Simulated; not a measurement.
The numbers below are computed, except where a source is named.
Species: Ac68+. Configuration: [Ar] 3d3.

Code: a radial shooting solver on a logarithmic mesh with Libxc functionals. Model: Dirac Kohn-Sham, relativistic LDA (MacDonald-Vosko exchange, VWN5 correlation), spin-unpolarised, spherical densities, finite nucleus; open shells fill j = l - 1/2 first; Fermi nuclear charge, rms radius 5.6697 fm.

Energy parts (eV):
| part | energy |
|---|---|
| total | -561205.77 |
| kinetic | 695076.24 |
| electron-nucleus | -1314785.88 |
| Hartree | 63515.26 |
| exchange-correlation | -5011.38 |

Orbitals (lengths in bohr, moments of r in powers of bohr; r(max) is where P^2 peaks; r(90%) holds 90 % of the orbital's charge):
orbital  occ.  eigenvalue (eV)  r(90%)    r(max)
1s1/2       2        -111251.1  0.0266  0.008668
2s1/2       2        -24737.17  0.0936   0.05116
2p1/2       2        -24085.96  0.0812   0.03679
2p3/2       4        -20847.82  0.0938   0.04522
3s1/2       2        -9497.931   0.217    0.1403
3p1/2       2        -9237.614   0.208    0.1295
3p3/2       4        -8402.571   0.228    0.1448
3d3/2       3        -8038.018   0.201    0.1101
3d5/2       0        -7855.336   0.206    0.1142

The highest occupied level is 3d3/2 at -8038.0 eV. The density falls to 0.001 e/bohr^3 at r = 0.49 bohr. The electron density at the nucleus is 4.734e+06 e/bohr^3. Summed over all electrons, <r^2> = 0.2947 bohr^2, which gives a Langevin (diamagnetic) susceptibility term of -0.233 x 10^-6 cm^3/mol.

The run behind this took 0.06 s on one thread (processor not recorded).
